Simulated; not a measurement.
Charge is removed step by step from the 3p down level of neutral scandium, starting from [Ne] 3s2 3p(up 3, down 3) 3d1 4s2. Method: scalar-relativistic Kohn-Sham, PBE, spin-polarised, spherical densities, finite nucleus; open shells are filled with parallel spins first; Fermi nuclear charge, rms radius 3.5459 fm; computed with a radial shooting solver on a logarithmic mesh with Libxc functionals. At the starting occupation the eigenvalue is -33.154 eV. Estimate the energy to remove one whole electron from this level, the eigenvalue at the end, and how far E(n) bends from a straight line.

Answer. Delta-SCF 39.257 eV; final eigenvalue -45.857 eV; the deviation from the straight line is -1.595 eV at 0.5 electron removed, the largest on the grid computed. Slater's transition state (half an electron removed) gives 39.146 eV. Integrating minus the eigenvalue over the occupation (Janak's theorem) gives 39.264 eV. In this scalar-relativistic scheme the density is built from large components alone, so the theorem holds only approximately. The mean slope of the eigenvalue, de/dn, is 12.7 eV per electron.

Cost: 9 timed runs behind this took 0.14 to 0.15 s of wall time each (median 0.14 s), on one thread (processor not recorded).
